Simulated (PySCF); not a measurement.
The PySCF input, for boron trifluoride with one B–F bond stretched far beyond its equilibrium length (the SCF reference is closed-shell RHF):
```python
from pyscf import gto, scf, mcscf
import numpy

mol = gto.M(
    atom='''
B    -0.000000    0.000000   -0.000000
F    -0.006598    1.300362   -0.000881
F     2.710661   -1.546717    0.007804
F    -1.122844   -0.655897   -0.002371
''',
    basis='cc-pvdz',
    charge=0,
    spin=0,
    verbose=4,
)

mf = scf.RHF(mol)
mf.kernel()
mc = mcscf.CASSCF(mf, 4, 6)
mc.fix_spin_(ss=0.0)
mc.kernel()
occ = numpy.linalg.eigvalsh(mc.fcisolver.make_rdm1(mc.ci, mc.ncas, mc.nelecas))[::-1]
ss = mc.fcisolver.spin_square(mc.ci, mc.ncas, mc.nelecas)[0]
print('natural occupations', occ.round(4), ' <S^2>', round(ss, 4))
```

Question: Predict the SCF-reference dipole moment from CASSCF(6,4)/cc-pVDZ run with PySCF.

Answer: 7.18 D (for the stretched geometry; closed-shell RHF tends to keep a stretched bond too ionic)

Question: What is the computed SCF-reference HOMO energy (CASSCF(6,4)/cc-pVDZ)?

Answer: -10.32 eV

Question: What is the computed nuclear repulsion energy (CASSCF(6,4)/cc-pVDZ)?

Answer: 85.0676 Eh

Question: What is the computed SCF-reference HOMO-LUMO gap (CASSCF(6,4)/cc-pVDZ)?

Answer: 7.59 eV

Question: Give the number of basis functions at the level CASSCF(6,4)/cc-pVDZ.

Answer: 56

Question: What is the computed natural occupations of the active orbitals (CASSCF(6,4)/cc-pVDZ)?

Answer: 2.00, 2.00, 1.29, 0.71
